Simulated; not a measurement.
Q: Charge is removed step by step from the 7s1/2 level of neutral bohrium, starting from [Rn] 5f14 6d5 7s2. Level of theory: Dirac Kohn-Sham, LDA (Slater exchange, Perdew-Wang correlation), spin-unpolarised, spherical densities, finite nucleus; open shells fill j = l - 1/2 first; Fermi nuclear charge, rms radius 5.97 fm (estimated from 0.836 A^(1/3) + 0.57 fm) (a radial shooting solver on a logarithmic mesh with Libxc functionals). At the starting occupation the eigenvalue is -7.254 eV. Estimate the energy to remove one whole electron from this level, the eigenvalue at the end, and how far E(n) bends from a straight line.

A: Delta-SCF 10.727 eV; final eigenvalue -14.327 eV; the deviation from the straight line is -0.885 eV at 0.5 electron removed, the largest on the grid computed. Slater's transition state (half an electron removed) gives 10.695 eV. Integrating minus the eigenvalue over the occupation (Janak's theorem) gives 10.727 eV. The mean slope of the eigenvalue, de/dn, is 7.07 eV per electron.

Timing: 11 timed runs behind this took 0.19 to 0.2 s of wall time each (median 0.2 s), on one thread (processor not recorded).
